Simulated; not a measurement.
Es8+, configuration [Rn] 5f5.

Calculated with a radial shooting solver on a logarithmic mesh with Libxc functionals: scalar-relativistic Kohn-Sham, r2SCAN, spin-polarised, spherical densities, finite nucleus; open shells are filled with parallel spins first (spin-orbit coupling, left out, can overturn this in heavy ions); meta-GGA in the generalised Kohn-Sham scheme; Fermi nuclear charge, rms radius 5.85 fm (estimated from 0.836 A^(1/3) + 0.57 fm).

Energy parts (hartree):
total: -33782.7472
kinetic: 41062.3891
electron-nucleus: -86302.2924
Hartree: 11992.1370
exchange-correlation: -534.9809

Orbitals (lengths in bohr, moments of r in powers of bohr; <r^-3> diverges for s and p1/2; r(max) is where P^2 peaks; r(90%) holds 90 % of the orbital's charge):
orbital  occ.  eigenvalue (hartree)      <r^2>    r(max)  r(90%)  <r^-3>
1s up       1             -5118.078  0.0002114  0.007063  0.0228       -
1s down     1             -5118.078  0.0002114  0.007063  0.0228       -
2s up       1             -990.4175   0.003124   0.04295  0.0802       -
2s down     1             -990.4174   0.003124   0.04295  0.0802       -
2p up       3             -800.6766   0.002917   0.03756  0.0799   65360
2p down     3             -800.6761   0.002917   0.03756  0.0799   65360
3s up       1             -260.2040    0.02003    0.1222   0.194       -
3s down     1             -260.1557    0.02003    0.1222   0.194       -
3p up       3             -208.2659    0.02218    0.1269   0.207   16350
3p down     3             -208.2144    0.02217    0.1268   0.207   16360
3d up       5             -168.0653    0.01862    0.1042   0.195    1684
3d down     5             -168.0258    0.01862    0.1042   0.195    1685
4s up       1             -73.03888    0.09090    0.2711   0.405       -
4s down     1             -73.01762    0.09095    0.2712   0.406       -
4p up       3             -56.06626     0.1082    0.2932   0.445    4480
4p down     3             -56.05355     0.1083    0.2933   0.445    4475
4d up       5             -40.67475     0.1172    0.2957   0.471   427.2
4d down     5             -40.65763     0.1172    0.2958   0.471   426.8
4f up       7             -25.05509     0.1115    0.2538   0.475   98.12
4f down     7             -25.01577     0.1114    0.2539   0.475   98.06
5s up       1             -20.57590     0.3732    0.5541   0.813       -
5s down     1             -20.44209     0.3707    0.5526   0.810       -
5p up       3             -15.14981     0.4748    0.6179   0.922    1146
5p down     3             -14.96977     0.4719    0.6159   0.919    1162
5d up       5              -9.81793     0.6222    0.6854    1.07   94.91
5d down     5              -9.61120     0.6212    0.6833    1.07   95.94
5f up       5              -4.75828      1.012    0.8018    1.41   14.60
5f down     0              -4.55905      1.037    0.8016    1.43   14.45
6s up       1              -6.48827      1.534     1.117    1.65       -
6s down     1              -6.35278      1.570     1.124    1.67       -
6p up       3              -4.90229      2.088     1.296    1.92   263.4
6p down     3              -4.81402      2.137     1.306    1.95   251.6

The highest occupied level is 5f up at -129.48 eV. Spin moment in Bohr magnetons: 5. Summed over all electrons, <r^2> = 34.59 bohr^2, which gives a Langevin (diamagnetic) susceptibility term of -27.4 x 10^-6 cm^3/mol.

Time and hardware: the run behind this took 0.41 s on one thread (processor not recorded).
